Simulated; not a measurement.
`[CH3][Ge]([OH])([OH])[Cl]` + SiH₄ → `[OH][Ge]([OH])([SiH3])[Cl]` + CH₄  (formal exchange of groups at a Ge–C bond)

Program: an electronic-structure code. Geometries: PBE0-D4/def2-TZVP. ΔE: electronic, gas phase. CCSD(T)/CBS is the MP2 limit (def2-TZVPP, def2-QZVPP) plus CCSD(T) − MP2 in def2-TZVPP, frozen cores. This one scheme is used for every species. Functionals use def2-TZVPP. B3LYP here is the variant with VWN-RPA as its local correlation; programs differ in this. For Ge outer-core shells are correlated without core-valence functions, which leaves a few kJ/mol of doubt a bond. Scalar relativity is left out up to krypton. One conformer a species, not always the lowest.

`[CH3][Ge]([OH])([OH])[Cl]`:

Cartesian coordinates in Å:
```
C -1.229 0.884 -0.193
Ge 0.384 -0.127 0.058
O 0.599 -0.397 1.782
O 0.384 -1.696 -0.756
Cl 2.107 0.917 -0.733
H -1.180 1.795 0.403
H -2.078 0.283 0.131
H -1.343 1.141 -1.245
H 1.283 -1.042 1.976
H 1.073 -1.758 -1.422
```

SiH₄:

Cartesian coordinates in Å:
```
Si 0.000 0.000 0.000
H -1.004 1.021 -0.390
H 0.978 -0.179 -1.103
H -0.684 -1.290 0.269
H 0.711 0.447 1.224
```

`[OH][Ge]([OH])([SiH3])[Cl]`:

```xyz
10

O     1.260   -0.028   -1.627
Ge   -0.073   -0.333   -0.517
O     0.023   -2.046   -0.073
Si    0.036    1.222    1.280
Cl   -1.965   -0.144   -1.569
H     1.398   -0.756   -2.241
H    -0.830   -2.484   -0.144
H    -0.035    2.590    0.713
H     1.310    1.017    2.011
H    -1.124    0.962    2.166
```

CH₄:

Z-matrix (Å, degrees):
```
C
H 1 1.090
H 1 1.090 2 109.5
H 1 1.090 2 109.5 3 -120.0
H 1 1.090 2 109.5 3 120.0
```

| level | ΔE (kJ/mol) | difference from CCSD(T)/CBS |
| --- | --- | --- |
| LDA (SPW92) | -24.8 | -8.7 |
| BLYP-D4 | -28.3 | -12.2 |
| r2SCAN-D4 | -22.5 | -6.4 |
| B3LYP-D4 | -24.4 | -8.3 |
| r2SCANh-D4 | -21.2 | -5.1 |
| ωB97M-V | -16.0 | 0.1 |
| PBE | -29.2 | -13.1 |
| r2SCAN | -22.2 | -6.1 |
| PBE0 | -23.6 | -7.5 |
| B3LYP | -22.4 | -6.3 |
| r2SCAN0 | -18.9 | -2.8 |
| CAM-B3LYP | -16.8 | -0.7 |
| LC-ωPBE | -16.5 | -0.4 |
| CCSD(T)/def2-SVP | -11.5 | 4.6 |
| MP2/def2-TZVPP | -9.8 | 6.3 |
| SCS-MP2/def2-QZVPP | -10.9 | 5.2 |
| CCSD(T)/CBS | -16.1 | 0 |

Largest T1 diagnostic among the species: 0.012.

At CCSD(T), def2-SVP lies +4.6 kJ/mol from the extrapolated value and def2-TZVPP +3.7 kJ/mol. From r2SCAN to r2SCAN0 (25 % exact exchange), in def2-TZVPP and without D4, ΔE moves by +3.3 kJ/mol.

CCSD(T)/CBS has its own doubt, a few kJ/mol and more with outer-core shells, so smaller differences from it don't rank the levels.

Wall-clock times of runs on species here (5 to 10 atoms): BLYP-D4/def2-TZVPP single point (4 runs), 0.25 to 2.8 s each on 2 to 4 threads; B3LYP-D4/def2-TZVPP single point (4 runs), 0.4 to 7 s each on 2 to 4 threads; CCSD(T)/def2-SVP single point (4 runs), 0.15 to 12 s each on 2 to 4 threads; wB97M-V/def2-TZVPP single point (4 runs), 0.9 to 16 s each on 2 to 4 threads; MP2/def2-QZVPP single point (2 runs), 27 to 39 s each on 4 threads; CCSD(T)/def2-TZVPP single point (4 runs), 0.55 s to 5.5 min each on 2 to 4 threads. The processor was Arm Neoverse V1 (where recorded). Some hosts were shared, and the program was a development build.
